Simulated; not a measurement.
The numbers below are computed, except where a source is named.
Correlation energies from several functionals, in hartree. Species: Ge2+ [Ar] 3d10 4s2; Pb3+ [Xe] 4f14 5d10 6s1; Tc14+ [Ar] 3d10 4s1. Level of theory: non-relativistic Kohn-Sham, LDA (Slater exchange, Perdew-Wang correlation), spin-polarised, spherical densities, point nucleus (a radial shooting solver on a logarithmic mesh with Libxc functionals). Every spin shell is full or empty, so the densities are truly spherical. Functionals are evaluated on that one density, not self-consistently.

\begin{tabular}{lrrr}
functional & Ge2+ & Pb3+ & Tc14+ \\ \hline
PW92 & -2.7674 & -8.4089 & -3.0953 \\
PZ & -2.7639 & -8.4157 & -3.0960 \\
PBE & -1.4549 & -4.9486 & -1.5615 \\
PW91 & -1.5831 & -5.3105 & -1.7231 \\
OP (B88) & -1.4267 & -4.2829 & -1.5081 \\
TPSS & -1.4590 & -4.9449 & -1.5630 \\
revTPSS & -1.4812 & -4.9830 & -1.5780 \\
B95 & -1.7613 & -6.1607 & -2.0064 \\
Tao-Mo & -1.3904 & -4.8406 & -1.5001 \\
\end{tabular}

Time and hardware: 3 timed runs behind this needed 0.24 to 0.44 s of wall time each, on one thread (processor not recorded).
